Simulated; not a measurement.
Reactions of `CSCCN`.

Program: an electronic-structure code. Geometries: PBE0-D4/def2-TZVP. ΔE: electronic, gas phase. CCSD(T)/CBS is the MP2 limit (def2-TZVPP, def2-QZVPP) plus CCSD(T) − MP2 in def2-TZVPP, frozen cores. This one scheme is used for every species. Triplets are unrestricted, without spin–orbit coupling. One conformer a species, not always the lowest.

Order these by ΔE at CCSD(T)/CBS, lowest first. (Estimate.)
A. `CSCCN` → `[CH2]` (triplet) + `CSCN`
B. `CSCCN` + NH₃ → `NCCN` + CH₃SH
C. `CSCCN` + `CC(C)N` → `CNC(C)C` + `NCCS`
D. `CSCCN` + `[SiH3]S` → `CSCS[SiH3]` + CH₃NH₂

D (+0.18 eV), C (+0.30 eV), B (+0.42 eV), A (+4.50 eV).

Largest T1 diagnostic: 0.011, for `[CH2]` (triplet).

Wall times of runs on species here: PBE0-D4/def2-TZVP vibrational analysis (12 runs), 1.9 s to 3.5 min each. They ran on 2 to 4 threads of various AMD EPYC, Arm Neoverse and Intel Xeon processors (where recorded). Some shared hosts; development build.
